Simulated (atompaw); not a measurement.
## Building the PAW (atompaw) potential for Zr (LDA (PW92), scalar-relativistic).

atompaw 4.2.0.5 was run on this input:

```
Zr 40
LDA-PW scalarrelativistic loggrid 1500 logderivrange -6 5 276
5 5 4 0 0 0
5 0 1.5
5 1 0
4 2 2.5
0 0 0
c
c
c
v
v
c
c
v
v
c
v
2
2.65 2.00 2.40 1.65
n
n
y
0.15
n
modrrkj vanderbiltortho sinc
bessel
1.55
2.65
1.60
1.95
2.65
2.65
PWSCFOUT
UPFDX 0.0125d0 UPFXMIN -7.d0 UPFZMESH 40.d0
END
```

Command:

```bash
atompaw < Zr.input > Zr.log
```

Output (summary file):

```
Completed calculations for Zr (AE)

 Exchange-correlation type: LDA, Perdew-Wang correlation

 Radial integration grid is logarithmic
 r0 =   2.1400192E-04 h =   8.5600766E-03   n =      1500 rmax =   8.0000000E+01

 Scalar relativistic calculation

 AEatom converged in  35 iterations
   nz     =  40.00
   delta  =       1.710265367072E-15

 All Electron Orbital energies:
  n  l      occupancy      energy
  1  0      2.0000000E+00 -1.3081284E+03
  2  0      2.0000000E+00 -1.8121663E+02
  3  0      2.0000000E+00 -2.9579081E+01
  4  0      2.0000000E+00 -3.9259472E+00
  5  0      1.5000000E+00 -3.1507171E-01
  2  1      6.0000000E+00 -1.6172193E+02
  3  1      6.0000000E+00 -2.3228941E+01
  4  1      6.0000000E+00 -2.3128018E+00
  5  1      0.0000000E+00 -1.0249956E-01
  3  2      1.0000000E+01 -1.2770022E+01
  4  2      2.5000000E+00 -2.2435652E-01

 Total energy
   Total                    :    -7189.15679106484367

 ---
 Completed calculations for Zr (SC)

 Exchange-correlation type: LDA, Perdew-Wang correlation

 Radial integration grid is logarithmic
 r0 =   2.1400192E-04 h =   8.5600766E-03   n =      1500 rmax =   8.0000000E+01

 Scalar relativistic calculation

 SCatom converged in   3 iterations
   nz     =  40.00
   delta  =       5.362639172745E-17

 Valence Electron Orbital energies:
  n  l      occupancy      energy
   4  0      2.0000000E+00 -3.9259472E+00
   5  0      1.5000000E+00 -3.1507171E-01
   4  1      6.0000000E+00 -2.3128018E+00
   5  1      0.0000000E+00 -1.0249956E-01
   4  2      2.5000000E+00 -2.2435652E-01

 Total energy
   Total                    :    -7189.15679106699281
   Valence                  :     -298.64713951024839

 PAW parameters:
       lmax =            2
         rc =    2.6512681944529883
        irc =         1102
   rc_shape =    2.0159493007277995
    rc_vloc =    2.4129963562560071
    rc_core =    1.6556361887142532
   Vloc: truncated form - Vps(r)=A.sin(qr)/r for r<rc
   Projector type: modified RKKJ projectors + Vanderbilt ortho.
   Sinc^2 compensation charge shape zeroed at   2.0159E+00

 Number of basis functions     6
 No.   n  nodes  l      Energy         Cp coeff         Occ
  1    4    3    0   -0.3925947E+01 -0.7660161E+00  0.2000000E+01
  2    5    4    0   -0.3150717E+00 -0.5092192E+02  0.1500000E+01
  3    4    2    1   -0.2312802E+01  0.9464766E+01  0.6000000E+01
  4    5    3    1   -0.1024996E+00  0.3262555E+03  0.0000000E+00
  5    4    1    2   -0.2243565E+00  0.2076461E+01  0.2500000E+01
  6  999    2    2    0.1500000E+00  0.2546190E-01  0.0000000E+00

 Eigenvalues of overlap operator (in the basis of projectors):
    1        6.38252440E-03
    2        5.02747184E-01
    3        1.16406045E+00
    4        4.82055354E+00
    5        3.83712886E+01
    6        2.62484825E+02

 Orbital leakage outside PAW augmentation regions
   orb  is_core?  %out_of_sphere
   1 0    T           0.00
   2 0    T           0.00
   3 0    T           0.00
   4 0    F           0.52
   5 0    F          80.28
   2 1    T           0.00
   3 1    T           0.00
   4 1    F           2.09
   5 1    F          94.06
   3 2    T           0.00
   4 2    F          33.12

 Summary of PAW energies
   Total valence energy     :   -298.64716510753351
   Smooth energy            :     58.67583253515270
   One center               :   -357.32299764268623
   Smooth kinetic           :     28.73769552313999
   Vloc energy              :     29.77250670580434
   Smooth exch-corr         :    -12.58483053084706
   One-center xc            :   -207.33196458860169
```

The run took about 7 s on one core of a shared server CPU.
